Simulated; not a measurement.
Problem. Am+, 94 electrons, occupied as [Rn] 5f7 7s1. All-electron calculation, Dirac Kohn-Sham, HCTH/407, spin-unpolarised, spherical densities, finite nucleus; open shells fill j = l - 1/2 first; Fermi nuclear charge, rms radius 5.9048 fm. Program: a radial shooting solver on a logarithmic mesh with Libxc functionals. Some entries of the table are withheld. Estimate them.

| orbital | occ. | eigenvalue (hartree) | <r^2> (bohr^2) | <r> (bohr) |
|---|---|---|---|---|
| 1s1/2 | 2 | -4595.639 | (1) | 0.01302 |
| 2s1/2 | 2 | -869.6603 | 0.003503 | 0.05380 |
| 2p1/2 | 2 | -840.8248 | 0.002392 | 0.04333 |
| 2p3/2 | 4 | -675.7084 | 0.003551 | 0.05397 |
| 3s1/2 | 2 | -222.0527 | 0.02267 | 0.1402 |
| 3p1/2 | 2 | -208.6401 | 0.02026 | (2) |
| 3p3/2 | 4 | -170.2557 | 0.02634 | (3) |
| 3d3/2 | 4 | -148.8063 | 0.01966 | 0.1294 |
| 3d5/2 | 6 | -141.1455 | 0.02127 | 0.1350 |
| 4s1/2 | 2 | -57.78992 | 0.1043 | (4) |
| 4p1/2 | 2 | -51.63013 | 0.1035 | 0.3013 |
| 4p3/2 | 4 | -41.44314 | 0.1302 | 0.3385 |
| 4d3/2 | 4 | -31.58436 | 0.1283 | 0.3337 |
| 4d5/2 | 6 | -29.72648 | 0.1367 | 0.3447 |
| 4f5/2 | 6 | -16.72706 | 0.1276 | (5) |
| 4f7/2 | 8 | -16.22848 | 0.1316 | (6) |
| 5s1/2 | 2 | -13.14026 | 0.4390 | 0.6265 |
| 5p1/2 | 2 | -10.67619 | 0.4727 | 0.6487 |
| 5p3/2 | 4 | -8.16612 | 0.5957 | 0.7284 |
| 5d3/2 | 4 | -4.53646 | 0.7413 | 0.8077 |
| 5d5/2 | 6 | -4.16205 | 0.7939 | 0.8358 |
| 6s1/2 | 2 | -2.08960 | 2.157 | 1.389 |
| 6p1/2 | 2 | -1.37497 | 2.718 | 1.554 |
| 6p3/2 | 4 | -0.98325 | 3.702 | 1.811 |
| 5f5/2 | 6 | -0.35012 | 2.168 | (7) |
| 7s1/2 | 1 | -0.32922 | 16.36 | 3.813 |
| 5f7/2 | 1 | -0.30684 | 2.374 | (8) |

Solution. 
(1) 1s1/2 <r^2> (bohr^2): 0.0002393
(2) 3p1/2 <r> (bohr): 0.1314
(3) 3p3/2 <r> (bohr): 0.1505
(4) 4s1/2 <r> (bohr): 0.3038
(5) 4f5/2 <r> (bohr): 0.3306
(6) 4f7/2 <r> (bohr): 0.3360
(7) 5f5/2 <r> (bohr): 1.312
(8) 5f7/2 <r> (bohr): 1.366

The calculation behind this took 0.23 s of wall time on one thread (processor not recorded).
